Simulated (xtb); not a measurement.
In(F)(Me)(OMe) (C2H6FInO), SMILES [In]([CH3])([F])[O]C. All values are semi-empirical tight-binding results from xtb (GFN2-xTB unless named), good for trends rather than for accurate numbers. Geometry optimised at GFN2-xTB. The structure was generated by enumeration; whether it is a known compound was not checked. The values are those of a single conformer.

Optimised geometry:

Bonds (Å): In1–F2 1.965, In1–C3 2.238, In1–O7 2.012, C3–H4 1.084, C3–H5 1.082, C3–H6 1.084, O7–C8 1.401, C8–H9 1.096, C8–H10 1.094, C8–H11 1.096. Angles (°): F2–In1–C3 118.3, F2–In1–O7 107.6, C3–In1–O7 134.1, In1–C3–H4 108.2, In1–C3–H5 105.7, In1–C3–H6 108.0, H4–C3–H5 111.8, H4–C3–H6 111.3, H5–C3–H6 111.6, In1–O7–C8 125.0, O7–C8–H9 112.0, O7–C8–H10 106.6, O7–C8–H11 112.8, H9–C8–H10 108.4, H9–C8–H11 108.8, H10–C8–H11 108.0.

The geometry has at least one imaginary mode, so it is a saddle point at that level.

For metal compounds this method's bond lengths and energies can be far off.

```yaml
orbital_gap: 2.73 eV
```

Give the atomic charges and the Wiberg bond orders between heavy atoms. (Estimate from the structure and the level; the computed values follow.)

charges (e) In1 0.38, F2 -0.34, C3 -0.14, H4 0.09, H5 0.10, H6 0.09, O7 -0.37, C8 0.05, H9 0.04, H10 0.06, H11 0.04. Bond orders In1–F2 0.93, In1–C3 0.72, In1–O7 0.88, O7–C8 1.01.
